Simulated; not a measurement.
Reactions of C₂H₄O₃ (`COC(=O)O`).

Isolated molecules relaxed with PBE0-D4/def2-TZVP; ΔE leaves out vibrations. CCSD(T)/CBS adds triple-zeta CCSD(T) − MP2 to the extrapolated MP2 energy (def2 sets, frozen cores). This one scheme is used for every species. Functionals use def2-TZVPP. For As, Br outer-core shells are correlated without core-valence functions, which leaves a few kJ/mol of doubt a bond. Scalar relativity is left out up to krypton. Each species was taken in one conformer, which may not be the lowest.

| reaction | B2PLYP (eV) | ωB97X-V (eV) |
| --- | --- | --- |
| `COC(=O)O` + `O[SiH](Br)O[SiH3]` → `CO[SiH](Br)O[SiH3]` + `O=C(O)O` | 0.12 | 0.11 |
| `COC(=O)O` + `C[SiH3]` → `C[SiH2]C(=O)O` + CH₃OH | 0.28 | 0.34 |
| `COC(=O)O` + CH₃OH → `COC(=O)OC` + H₂O | -0.12 | -0.12 |
| `COC(=O)O` + `C[AsH][SiH3]` → `C[As](C)[SiH3]` + `O=C(O)O` | -0.55 | -0.54 |
| `COC(=O)O` + `CC` → `CCC(=O)O` + CH₃OH | 0.30 | 0.30 |

(1) Give the CCSD(T)/CBS values in the same order. (Best estimate.)

Largest T1 diagnostic: 0.015, for `C[SiH2]C(=O)O`.

Answers

(1) The program gave: 0.13, 0.22, -0.18, -0.60, 0.22 eV.

Wall times of runs on species here: PBE0-D4/def2-TZVP vibrational analysis (12 runs), 0.8 s to 3.1 min each. They ran on 2 to 4 threads of various AMD EPYC and Arm Neoverse processors (where recorded). Some shared hosts; development build.
